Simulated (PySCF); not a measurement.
(Me2Al-mu-Me)2, C6H18Al2.
Cartesian coordinates in Å at the PBE0-D3(BJ)/def2-SVP level; atoms count from 1:
```
atom  x, y, z in Å
Al1   -0.024   -1.139    0.615
C2    -1.647   -1.964    1.342
C3     1.751   -1.970    0.734
C4     0.040    0.808    1.494
Al5    0.028    1.142   -0.620
C6    -1.552    2.260   -0.931
C7     1.836    1.636   -1.202
C8    -0.488   -0.764   -1.441
H9    -2.547   -1.353    1.161
H10   -1.571   -2.122    2.431
H11   -1.828   -2.955    0.891
H12    2.533   -1.381    0.227
H13    2.071   -2.093    1.784
H14    1.760   -2.978    0.284
H15   -0.958    1.028    1.905
H16    0.603    0.261    2.274
H17    0.597    1.763    1.465
H18   -1.438    3.256   -0.471
H19   -2.471    1.812   -0.519
H20   -1.724    2.428   -2.008
H21    2.158    2.597   -0.765
H22    2.592    0.883   -0.923
H23    1.891    1.757   -2.298
H24   -0.053   -0.310   -2.351
H25   -1.580   -0.793   -1.578
H26   -0.122   -1.804   -1.530
```

NICS = −σ at a ghost point: NICS(0) at the centroid of the ring atoms, NICS(1) 1 Å to either side along the normal of their mean plane, zz for the tensor component along that normal. Level: GIAO B3LYP/pcSseg-1 (pcSseg-2 on Al) (PySCF, non-relativistic, gas phase) on the PBE0-D3(BJ)/def2-SVP geometry, one conformer.

Ring bond lengths (Å): Al1–C4 2.137, C4–Al5 2.141, Al5–C8 2.138, C8–Al1 2.140.

Task: What do the NICS probes read (ppm)?

Result: 
```csv
ring,type,NICS(0),"NICS(1), two faces","NICS(1)zz, two faces",rms pucker (Å),"centre to ring atoms, mean (Å)"
Al1–C4–Al5–C8,4-membered ring with 2 Al,-4.9,-2.0 / -2.4,-0.4 / -1.8,0.12,1.50
```

Task: What can be read from them?

Result: 
- Al1–C4–Al5–C8: mean NICS(1)zz -1.1 ppm, near zero. Al1, C4, Al5, C8 have four or more neighbours, so the value isn't read as a sign of a π ring current.

Task: What is the mean of the two in-plane components of NICS at the second NICS(1) probe listed for ring Al1–C4–Al5–C8, 1 Å off the ring?

Result: The isotropic value is a third of the trace: (3 × -2.4 − (-1.8))/2 = -2.7 ppm.

Task: How do the values depend on the level or the medium?

Result: 
```json
{"level": "B3LYP/pcSseg-1 (pcSseg-2 on Al), gas", "NICS(0), Al1–C4–Al5–C8": "-4.9", "mean NICS(1)zz, Al1–C4–Al5–C8": "-1.1"}
{"level": "PBE/pcSseg-1 (pcSseg-2 on Al), gas", "NICS(0), Al1–C4–Al5–C8": "-5.2", "mean NICS(1)zz, Al1–C4–Al5–C8": "-1.3"}
{"level": "PBE0/pcSseg-1 (pcSseg-2 on Al), gas", "NICS(0), Al1–C4–Al5–C8": "-5.2", "mean NICS(1)zz, Al1–C4–Al5–C8": "-1.3"}
```

The geometry is the same throughout.

Wall times with 26 atoms in the input: B3LYP/pcSseg-1 Al:pcSseg-2 NMR shielding, 36 s; PBE/pcSseg-1 Al:pcSseg-2 NMR shielding, 45 s; PBE0/pcSseg-1 Al:pcSseg-2 NMR shielding, 49 s. They ran on 2 threads of Intel Xeon Platinum 8488C. The times give a sense of scale, and aren't a controlled comparison. The machines were shared with other jobs, which can slow a run.
